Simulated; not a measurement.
Reaction (hydrogenolysis of a C–C bond): `C=CC#[C][GaH2]` + H₂ → `C#[C][GaH2]` + `C=C`

Computed with an electronic-structure code on PBE0-D4/def2-TZVP structures; ΔE is electronic, products minus reactants. CCSD(T)/CBS adds triple-zeta CCSD(T) − MP2 to the extrapolated MP2 energy (def2 sets, frozen cores). This one scheme is used for every species. Functionals use def2-TZVPP. HSE06 is defined as in plane-wave codes. For Ga outer-core shells are correlated without core-valence functions, which leaves a few kJ/mol of doubt a bond. Scalar relativity is left out up to krypton.

`C=CC#[C][GaH2]`:

Cartesian coordinates in Å:
```
C -1.618 0.004 1.852
C -1.522 0.053 0.522
C -0.294 0.020 -0.180
C 0.746 -0.006 -0.810
Ga 2.385 -0.043 -1.786
H -2.584 0.032 2.340
H -0.736 -0.066 2.477
H -2.424 0.122 -0.082
H 3.724 -0.135 -0.987
H 2.322 0.019 -3.346
```

H₂:

```xyz
2

H     0.019   -0.048    0.369
H    -0.019    0.048   -0.369
```

`C#[C][GaH2]`:

```xyz
6

C    -0.819    1.521   -0.609
C    -0.278    0.516   -0.208
Ga    0.578   -1.075    0.430
H    -1.296    2.407   -0.963
H    -0.010   -2.452   -0.005
H     1.825   -0.917    1.356
```

`C=C`:

Z-matrix (Å, degrees):
```
C
C 1 1.323
H 1 1.085 2 121.7
H 1 1.085 2 121.7 3 -180.0
H 2 1.085 1 121.7 3 -0.0
H 2 1.085 1 121.7 3 -180.0
```

(1) Is it downhill or uphill in electronic energy at CCSD(T)/CBS, and by how much? (An estimate is asked.)

(2) What do these levels give: LDA (SPW92), BLYP, PBE0, HSE06, BHLYP, HF/def2-SVP? (Estimate.)

Largest T1 diagnostic among the species: 0.014.

Results:

(1) The program gave: Downhill: ΔE = -4.8 kcal/mol.

(2) The calculation gave: LDA (SPW92) 1.0, BLYP -3.5, PBE0 -3.2, HSE06 -3.1, BHLYP -6.3, HF/def2-SVP -9.2 kcal/mol.

The D4 term adds +1.9 kcal/mol with B3LYP and +1.1 kcal/mol with PBE0; it sums over pairs of atoms, weighted by their polarisabilities, and B3LYP, whose exchange is more repulsive, gets the larger term. From PBE to PBE0 (25 % exact exchange), in def2-TZVPP and without D4, ΔE moves by −1.7 kcal/mol. At CCSD(T), def2-SVP lies +0.8 kcal/mol from the extrapolated value and def2-TZVPP −0.1 kcal/mol.

B3LYP here is the variant with VWN-RPA as its local correlation; programs differ in this.

Wall-clock times of runs on species here (2 to 10 atoms): CCSD(T)/def2-SVP single point (4 runs), 0.1 to 4.4 s each; PBE0-D4/def2-TZVPP single point (4 runs), 0.05 to 1.9 s each; PBE0-D4/def2-TZVP relaxation (4 runs), 0.15 to 69 s each; CCSD(T)/def2-TZVPP single point (4 runs), 0.1 to 74 s each; PBE0-D4/def2-TZVP vibrational analysis (4 runs), 0.15 s to 1.7 min each. They ran on 2 to 4 threads of various AMD EPYC, Arm Neoverse and Intel Xeon processors (where recorded). Some hosts were shared, so the times are rough. The program was a development build.
